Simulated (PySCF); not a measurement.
## Po⁺: excitation energy

Po⁺ [Xe] 4f14 5d10 6s2 6p3 (4S) → Po⁺ [Xe] 4f14 5d10 6s1 6p3 7s1 (6S), as a difference of total energies. Calculation: PySCF 2.14, in x2c-TZVPPall with one added diffuse shell each of s, p, d, f type (12s8p7d4f, 99 functions); the spin-free X2C one-electron Hamiltonian (Gaussian nucleus). Correlated levels: valence and next inner shell: [Kr] 4d10 4f14 frozen. The calculations carry no spin-orbit coupling.

```json
{"method": "UHF", "excitation energy (eV)": "16.998"}
{"method": "MP2 (valence and next inner shell)", "excitation energy (eV)": "18.878"}
{"method": "SCS-MP2 (valence and next inner shell)", "excitation energy (eV)": "19.016"}
{"method": "CCSD (valence and next inner shell)", "excitation energy (eV)": "18.505"}
{"method": "CCSD(T) (valence and next inner shell)", "excitation energy (eV)": "18.567"}
```

Q: How much does correlation contribute at CCSD(T) (valence and next inner shell)?

A: 18.567 − (16.998) = 1.569 eV, measured against UHF.

Spin-orbit coupling is strong in these open shells (close to jj coupling). The scalar numbers leave it out and a first-order estimate fails, so it can dominate the gap to the real levels.

The promoted electron is Rydberg-like, and one or two diffuse shells describe it only roughly, which tends to raise the upper state.
